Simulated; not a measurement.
Two isomers of CH10BNSi2: A = `B[SiH2][SiH](C)N`, B = `BN([SiH3])[SiH2]C`.

Computed with an electronic-structure code on PBE0-D4/def2-TZVP structures; ΔE is electronic, products minus reactants. CBS: MP2 limit from def2 TZ/QZ plus the TZ coupled-cluster correction, frozen cores. DFT in def2-TZVPP. B3LYP here is the variant with VWN-RPA as its local correlation; programs differ in this. One conformer a species, not always the lowest.

A:

Z-matrix (Å, degrees):
```
Si
Si 1 2.383
B 1 1.978 2 102.5
H 1 1.492 2 108.5 3 121.7
H 1 1.492 2 106.9 3 -121.1
N 2 1.727 1 114.3 3 69.1
C 2 1.868 1 109.6 3 -54.3
H 2 1.491 1 106.5 3 -174.5
H 3 1.198 1 121.0 2 -82.5
H 3 1.197 1 121.2 2 89.4
H 6 1.008 2 118.4 1 76.2
H 6 1.008 2 119.6 1 -62.8
H 7 1.093 2 111.0 1 66.4
H 7 1.093 2 110.5 1 -173.6
H 7 1.093 2 110.8 1 -53.1
```

B:

Z-matrix (Å, degrees):
```
Si
N 1 1.749
H 1 1.487 2 109.5
H 1 1.486 2 110.4 3 118.7
H 1 1.482 2 108.9 3 -120.4
Si 2 1.761 1 119.8 3 -53.0
B 2 1.407 1 122.2 3 126.5
C 6 1.860 2 111.3 1 109.1
H 6 1.490 2 106.2 1 -11.0
H 6 1.485 2 109.1 1 -128.2
H 7 1.203 2 119.2 1 179.6
H 7 1.199 2 120.6 1 -0.5
H 8 1.093 6 110.8 2 -59.2
H 8 1.092 6 110.5 2 60.9
H 8 1.093 6 110.6 2 -179.3
```

(1) Which isomer does CCSD(T)/CBS put lower? Give the gap. (An estimate is asked.)

(2) Give E(B) − E(A) in kJ/mol with CCSD/def2-TZVPP, B3LYP, B2PLYP, MP2/def2-TZVPP, ωB97M-V, PBE0-D4, PBE-D4. (An estimate is asked.)

Largest T1 diagnostic: 0.014.

Answers

(1) The calculation gave: B, by 203.5 kJ/mol.

(2) Computed: CCSD/def2-TZVPP -207.4, B3LYP -196.9, B2PLYP -207.1, MP2/def2-TZVPP -219.4, ωB97M-V -209.2, PBE0-D4 -180.9, PBE-D4 -169.8. None reverses the order clearly.

In def2-TZVPP, CCSD(T) changes the Hartree–Fock value by +17.5 kJ/mol (the triples alone add +1.5 kJ/mol) and MP2 changes it by +4.0 kJ/mol. The D4 term adds −3.5 kJ/mol with B3LYP and −1.5 kJ/mol with PBE0; it sums over pairs of atoms, weighted by their polarisabilities, and B3LYP, whose exchange is more repulsive, gets the larger term.

Wall-clock times of runs on species here (15 atoms): PBE0-D4/def2-TZVPP single point (2 runs), 1.6 to 3 s each on 2 to 4 threads, plus one NVIDIA H100 GPU for one of the runs; B97M-V/def2-TZVPP single point, 3.6 s on one NVIDIA H100 GPU, with 2 threads; PBE0-D4/def2-TZVP relaxation (2 runs), 17 to 22 s each on 2 to 4 threads, plus one NVIDIA H100 GPU for one of the runs; CCSD(T)/def2-TZVPP single point (2 runs), 5.5 s to 4.3 min each on 2 to 4 threads, plus one NVIDIA H100 GPU for one of the runs. They ran on AMD EPYC 7R13 or AMD EPYC 9R45. The hosts and some GPUs were shared, and the program was a development build.
